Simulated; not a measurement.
Input:

```yaml
crystal:
  periodic: [false, false, false]
  atoms:
    - { symbol: B, position_ang: [-0.4093, 1.0481, -0.6972] }
    - { symbol: "N", position_ang: [0.3401, 0.5072, 0.4541] }
    - { symbol: C, position_ang: [0.0429, -0.9206, 0.5812] }
    - { symbol: F, position_ang: [-0.7235, -1.13168, 1.7509] }
    - { symbol: H, position_ang: [-0.2883, 0.6895, -1.8279] }
    - { symbol: H, position_ang: [-1.2256, 1.9847, -0.5147] }
    - { symbol: H, position_ang: [1.3842, 0.6345, 0.2322] }
    - { symbol: H, position_ang: [0.90258, -1.5041, 0.51055] }
    - { symbol: H, position_ang: [-0.6433, -1.19028, -0.32531] }
basis:
  gaussian: { orbitals: "6-31G*" }
hamiltonian:
  xc: pbe
  dispersion: d4
relax:
  f_tol: 0.015
  max_steps: 40
output:
  orbitals: {}
```

Run as:

```bash
$ dft run input.yaml --threads 1 --pin off --max-ram 2048MiB --backend cpu --events-out ev --progress --plain --runs-dir out
```

Hardware: 1 thread of Arm Neoverse V1, with other jobs on the host.

**Question.** Roughly how long does this run take, and how much memory?

**Answer.** 33 s, with a peak of 0.15 GiB, for 13 ionic steps.
